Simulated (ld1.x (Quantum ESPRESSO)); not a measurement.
# cerium (Ce): TM pseudisation with PBEsol, scalar-relativistic reference atom.

Input for ld1.x (Quantum ESPRESSO) 7.5:

```
&input
   title='Ce', zed=58., rel=1, dft='PBESOL', iswitch=3,
   config='[Xe] 4f1 5d1 6s2 6p0',
   nld=4, rlderiv=4.25, eminld=-2.0, emaxld=5.0, deld=0.02
 /
 &inputp
   pseudotype=2, tm=.true., lloc=0,
   nlcc=.false.,
   file_pseudopw='Ce.UPF', file_wfcaegen='ae.wfc', file_wfcncgen='nc.wfc', file_beta='beta', file_chi='chi'
 /
4
6P  2  1   0.00   0.00  3.90  3.90  0.0
5D  3  2   1.00   0.00  2.75  2.75  0.0
4F  4  3   1.00   0.00  0.95  0.95  0.0
6S  1  0   2.00   0.00  3.50  3.50  0.0
 &test
   configts(1)='4f1 5d1 6s2 6p0'
 /
```

Command:

```bash
ld1.x < Ce.in > Ce.out
```

The program printed (shortened: banner, matrices, multipoles, cross overlaps and the repeated all-electron block are left out):

```
Program LD1 v.7.5
     --------------------------- All-electron run ----------------------------

     Ce
     scalar relativistic calculation

     atomic number is 58.00
     dft =PBESOL   lsd =0 sic =0 latt =0  beta=0.20 tr2=1.0E-14
     Exchange-correlation= PBESOL
                           (   1   4  10   8   0   0   0)
     mesh =1255 r(mesh) = 100.94310 a.u. xmin = -7.00 dx = 0.01250
     1 Ry =  13.60569312 eV, c = 137.03599908

     n l     nl                  e(Ry)          e(Ha)          e(eV)
     1 0     1S 1( 2.00)     -2958.5321     -1479.2660    -40252.8793
     2 0     2S 1( 2.00)      -473.7268      -236.8634     -6445.3818
     2 1     2P 1( 6.00)      -424.3235      -212.1617     -5773.2149
     3 0     3S 1( 2.00)      -101.9939       -50.9970     -1387.6982
     3 1     3P 1( 6.00)       -86.2843       -43.1422     -1173.9581
     4 0     4S 1( 2.00)       -20.6234       -10.3117      -280.5954
     4 1     4P 1( 6.00)       -15.4944        -7.7472      -210.8116
     3 2     3D 1(10.00)       -63.9573       -31.9787      -870.1839
     5 0     5S 1( 2.00)        -2.9850        -1.4925       -40.6124
     5 1     5P 1( 6.00)        -1.7070        -0.8535       -23.2247
     4 2     4D 1(10.00)        -8.1141        -4.0570      -110.3976
     4 3     4F 1( 1.00)        -0.3986        -0.1993        -5.4230
     5 2     5D 1( 1.00)        -0.2259        -0.1129        -3.0729
     6 0     6S 1( 2.00)        -0.2771        -0.1385        -3.7700
     6 1     6P 1( 0.00)        -0.0981        -0.0490        -1.3343

     final scf error:  4.6E-15 reached in  33 iterations

     Etot =  -17714.199227 Ry,   -8857.099613 Ha, -241013.958599 eV

     Ekin =   18774.876863 Ry,    9387.438431 Ha,  255445.213020 eV
     Encl =  -42917.060085 Ry,  -21458.530043 Ha, -583916.349258 eV
     Eh   =    6839.617506 Ry,    3419.808753 Ha,   93057.736867 eV
     Exc  =    -411.633511 Ry,    -205.816755 Ha,   -5600.559228 eV

     normalization and overlap integrals

     s(1S/1S) =  1.000000  <r> =   0.0246  <r2> =    0.0008  r(max) =   0.0158
     s(2S/2S) =  1.000000  <r> =   0.1052  <r2> =    0.0131  r(max) =   0.0887
     s(2P/2P) =  1.000000  <r> =   0.0924  <r2> =    0.0104  r(max) =   0.0717
     s(3S/3S) =  1.000000  <r> =   0.2788  <r2> =    0.0888  r(max) =   0.2534
     s(3P/3P) =  1.000000  <r> =   0.2768  <r2> =    0.0888  r(max) =   0.2502
     s(4S/4S) =  1.000000  <r> =   0.6375  <r2> =    0.4584  r(max) =   0.5928
     s(4P/4P) =  1.000000  <r> =   0.6750  <r2> =    0.5180  r(max) =   0.6154
     s(3D/3D) =  1.000000  <r> =   0.2537  <r2> =    0.0758  r(max) =   0.2049
     s(5S/5S) =  1.000000  <r> =   1.5165  <r2> =    2.5839  r(max) =   1.3697
     s(5P/5P) =  1.000000  <r> =   1.7596  <r2> =    3.5105  r(max) =   1.5520
     s(4D/4D) =  1.000000  <r> =   0.7445  <r2> =    0.6428  r(max) =   0.6551
     s(4F/4F) =  1.000000  <r> =   1.1046  <r2> =    1.6254  r(max) =   0.7061
     s(5D/5D) =  1.000000  <r> =   2.9501  <r2> =   10.5232  r(max) =   2.1751
     s(6S/6S) =  1.000000  <r> =   4.3238  <r2> =   21.1457  r(max) =   3.7231
     s(6P/6P) =  1.000000  <r> =   5.8520  <r2> =   39.2808  r(max) =   4.8407

     ------------------------ End of All-electron run ------------------------

     --------------------- Generating NC pseudopotential ---------------------

      Generating local pot.: lloc=0, matching radius rcloc =   3.5000

      Wfc   6P  rcut= 3.914  Using Troullier-Martins method

      Wfc   5D  rcut= 2.758  Using Troullier-Martins method

      Wfc   4F  rcut= 0.941  Using Troullier-Martins method

     ------------------- End of pseudopotential generation -------------------

     Computing logarithmic derivative in   4.24536
     Message from routine run_pseudo:
     Warning: convergence not achieved
     Computing logarithmic derivative in   4.24536
     Computing the partial wave expansion
       no projector for channel:   0
     R is outside the sphere for l=    1 j= 0.00
     R is outside the sphere for l=    2 j= 0.00
     R is outside the sphere for l=    3 j= 0.00

     ---------------------- Testing the pseudopotential ----------------------

     Ce
     scalar relativistic calculation

     atomic number is 58.00   valence charge is  4.00
     dft =PBESOL   lsd =0 sic =0 latt =0  beta=0.20 tr2=1.0E-14
     mesh =1255 r(mesh) = 100.94310 xmin = -7.00 dx = 0.01250

     n l     nl             e AE (Ry)        e PS (Ry)    De AE-PS (Ry)
     4 3     4F   1( 1.00)       -0.39859       -0.39833       -0.00026
     3 2     5D   1( 1.00)       -0.22586       -0.22586        0.00000
     1 0     6S   1( 2.00)       -0.27709       -0.27709        0.00000
     2 1     6P   1( 0.00)       -0.09807       -0.09807       -0.00000

     eps = 1.3E-11  iter =201

     Etot =  -17714.199227 Ry,   -8857.099613 Ha, -241013.958599 eV
     Etotps =    -5.442141 Ry,      -2.721071 Ha,     -74.044107 eV

     Ekin =      25.336700 Ry,      12.668350 Ha,     344.723361 eV
     Encl =      -7.279270 Ry,      -3.639635 Ha,     -99.039508 eV
     Ehrt =       4.753400 Ry,       2.376700 Ha,      64.673305 eV
     Ecxc =      -1.652725 Ry,      -0.826362 Ha,     -22.486464 eV
     Epseu=     -26.600247 Ry,     -13.300124 Ha,    -361.914801 eV

     ---------------------- End of pseudopotential test ----------------------
```

Generation and configuration tests took about 2.6 s on one core of a shared server CPU.

Transferability test of the new file with ld1.x, input:

```
&input
   title='Ce', zed=58., rel=1, dft='PBESOL', iswitch=2,
   config='[Xe] 4f1 5d1 6s2 6p0'
 /
 &test
   file_pseudo='Ce.UPF', nconf=8,
   configts(1)='4f1 5d1 6s2 6p0',
   configts(2)='4f1 5d1 6s1 6p0',
   configts(3)='4f1 5d1 6s0 6p0',
   configts(4)='4f1 5d0 6s0 6p0',
   configts(5)='4f1 5d1 6s0 6p2',
   configts(6)='4f1 5d0 6s2 6p1',
   configts(7)='4f1 5d2 6s0 6p0',
   configts(8)='4f2 5d1 6s0 6p0'
 /
```

```bash
ld1.x < Ce.test.in > Ce.test.out
```

Pseudopotential blocks of its output, shortened (energy terms left out; the distinct warnings before each block abridged to one line each):

```
     Warning: convergence not achieved
     ---------------------- Testing the pseudopotential ----------------------

     n l     nl             e AE (Ry)        e PS (Ry)    De AE-PS (Ry)
     4 3     4F   1( 1.00)       -0.39859       -0.39833       -0.00026
     3 2     5D   1( 1.00)       -0.22586       -0.22586        0.00000
     1 0     6S   1( 2.00)       -0.27709       -0.27709        0.00000
     2 1     6P   1( 0.00)       -0.09807       -0.09807       -0.00000

     eps = 4.0E-10  iter =201

     Etot =  -17714.199227 Ry,   -8857.099613 Ha, -241013.958600 eV
     Etotps =    -5.442141 Ry,      -2.721071 Ha,     -74.044107 eV

     ---------------------- End of pseudopotential test ----------------------

          Warning: convergence not achieved
     ---------------------- Testing the pseudopotential ----------------------

     n l     nl             e AE (Ry)        e PS (Ry)    De AE-PS (Ry)
     4 3     4F   1( 1.00)       -0.83377       -0.83121       -0.00256
     3 2     5D   1( 1.00)       -0.63096       -0.63140        0.00044
     1 0     6S   1( 1.00)       -0.62599       -0.62785        0.00187
     2 1     6P   1( 0.00)       -0.39981       -0.40198        0.00217

     eps = 1.2E-09  iter =201

     Etot =  -17713.750676 Ry,   -8856.875338 Ha, -241007.855756 eV
     Etotps =    -4.992605 Ry,      -2.496302 Ha,     -67.927851 eV
     dEtot_ae =       0.448551 Ry
     dEtot_ps =       0.449537 Ry,   Delta E=      -0.000986 Ry

     ---------------------- End of pseudopotential test ----------------------

          ---------------------- Testing the pseudopotential ----------------------

     n l     nl             e AE (Ry)        e PS (Ry)    De AE-PS (Ry)
     4 3     4F   1( 1.00)       -1.33911       -1.33589       -0.00323
     3 2     5D   1( 1.00)       -1.08906       -1.08133       -0.00773  !
     1 0     6S   1( 0.00)       -1.00138       -0.98160       -0.01978  !
     2 1     6P   1( 0.00)       -0.72863       -0.71473       -0.01390  !

     eps = 6.8E-15  iter = 10

     Etot =  -17712.939444 Ry,   -8856.469722 Ha, -240996.818376 eV
     Etotps =    -4.184592 Ry,      -2.092296 Ha,     -56.934276 eV
     dEtot_ae =       1.259783 Ry
     dEtot_ps =       1.257549 Ry,   Delta E=       0.002234 Ry

     ---------------------- End of pseudopotential test ----------------------

          Warning: n=4, l=3 expected 0 nodes, found 1
     ---------------------- Testing the pseudopotential ----------------------

     n l     nl             e AE (Ry)        e PS (Ry)    De AE-PS (Ry)
     4 3     4F   1( 1.00)       -2.10925       -2.15203        0.04278  !
     3 2     5D   1( 0.00)       -1.73585       -1.62584       -0.11001  !
     1 0     6S   1( 0.00)       -1.50786       -1.40243       -0.10543  !
     2 1     6P   1( 0.00)       -1.17120       -1.08896       -0.08224  !

     eps = 7.1E-15  iter =  6

     Etot =  -17711.532899 Ry,   -8855.766449 Ha, -240977.681355 eV
     Etotps =    -2.821814 Ry,      -1.410907 Ha,     -38.392738 eV
     dEtot_ae =       2.666328 Ry
     dEtot_ps =       2.620327 Ry,   Delta E=       0.046001 Ry

     ---------------------- End of pseudopotential test ----------------------

          ---------------------- Testing the pseudopotential ----------------------

     n l     nl             e AE (Ry)        e PS (Ry)    De AE-PS (Ry)
     4 3     4F   1( 1.00)       -0.55973       -0.57006        0.01033  !
     3 2     5D   1( 1.00)       -0.35132       -0.35130       -0.00002
     1 0     6S   1( 0.00)       -0.36129       -0.36032       -0.00097
     2 1     6P   1( 2.00)       -0.16925       -0.16862       -0.00063

     eps = 4.0E-15  iter = 13

     Etot =  -17713.828160 Ry,   -8856.914080 Ha, -241008.909977 eV
     Etotps =    -5.070932 Ry,      -2.535466 Ha,     -68.993549 eV
     dEtot_ae =       0.371067 Ry
     dEtot_ps =       0.371209 Ry,   Delta E=      -0.000142 Ry

     ---------------------- End of pseudopotential test ----------------------

          Warning: convergence not achieved
     ---------------------- Testing the pseudopotential ----------------------

     n l     nl             e AE (Ry)        e PS (Ry)    De AE-PS (Ry)
     4 3     4F   1( 1.00)       -0.62318       -0.67601        0.05283  !
     3 2     5D   1( 0.00)       -0.37445       -0.35729       -0.01716  !
     1 0     6S   1( 2.00)       -0.36630       -0.36298       -0.00332
     2 1     6P   1( 1.00)       -0.15963       -0.15770       -0.00193

     eps = 5.2E-10  iter =201

     Etot =  -17714.028910 Ry,   -8857.014455 Ha, -241011.641325 eV
     Etotps =    -5.277476 Ry,      -2.638738 Ha,     -71.803713 eV
     dEtot_ae =       0.170317 Ry
     dEtot_ps =       0.164666 Ry,   Delta E=       0.005651 Ry

     ---------------------- End of pseudopotential test ----------------------

          ---------------------- Testing the pseudopotential ----------------------

     n l     nl             e AE (Ry)        e PS (Ry)    De AE-PS (Ry)
     4 3     4F   1( 1.00)       -0.68014       -0.62134       -0.05880  !
     3 2     5D   1( 2.00)       -0.52847       -0.52982        0.00135
     1 0     6S   1( 0.00)       -0.55525       -0.55064       -0.00461
     2 1     6P   1( 0.00)       -0.34554       -0.34294       -0.00260

     eps = 7.7E-15  iter = 13

     Etot =  -17713.739489 Ry,   -8856.869744 Ha, -241007.703547 eV
     Etotps =    -4.984007 Ry,      -2.492003 Ha,     -67.810867 eV
     dEtot_ae =       0.459738 Ry
     dEtot_ps =       0.458135 Ry,   Delta E=       0.001603 Ry

     ---------------------- End of pseudopotential test ----------------------

          ---------------------- Testing the pseudopotential ----------------------

     n l     nl             e AE (Ry)        e PS (Ry)    De AE-PS (Ry)
     4 3     4F   1( 2.00)       -0.33635       -0.20336       -0.13299  !
     3 2     5D   1( 1.00)       -0.44976       -0.42824       -0.02152  !
     1 0     6S   1( 0.00)       -0.51722       -0.52837        0.01115  !
     2 1     6P   1( 0.00)       -0.32375       -0.34127        0.01752  !

     eps = 1.8E-15  iter = 12

     Etot =  -17713.751980 Ry,   -8856.875990 Ha, -241007.873503 eV
     Etotps =    -4.903736 Ry,      -2.451868 Ha,     -66.718729 eV
     dEtot_ae =       0.447246 Ry
     dEtot_ps =       0.538405 Ry,   Delta E=      -0.091159 Ry

     ---------------------- End of pseudopotential test ----------------------
```
